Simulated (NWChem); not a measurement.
System: GaH$_{2}$OCl$_{2}$F; SMILES of its parts O.[Ga]([Cl])([Cl])[F]

Here is an NWChem input.

```
start job
memory heap 200 mb stack 900 mb global 1100 mb
geometry units angstroms noautoz
  Ga    -0.147588    -0.108996     0.160230
  F     -1.436392    -0.249543     1.355975
  Cl     0.584761     1.879467    -0.211098
  Cl     1.106663    -1.806412    -0.138702
  O     -1.610429    -0.131774    -1.299910
  H     -1.632881     0.723262    -1.755908
  H     -2.425466    -0.190298    -0.774111
end
basis spherical
  * library def2-svp
end
dft
  xc optx lyp
  iterations 150
  mulliken
end
task dft energy
```

Structure relaxed at the PBE0/def2-SVP level.

Task: What results follow from this input? (OLYP/def2-SVP.) Quantities: energy (Ha); highest occupied level (eV); orbital gap (eV); dipole (D).

Result: 
```
Quantity                       Result
---------------------------  --------
energy (Ha)                  -3021.56
highest occupied level (eV)     -7.23
orbital gap (eV)                 5.69
dipole (D)                       4.36
```
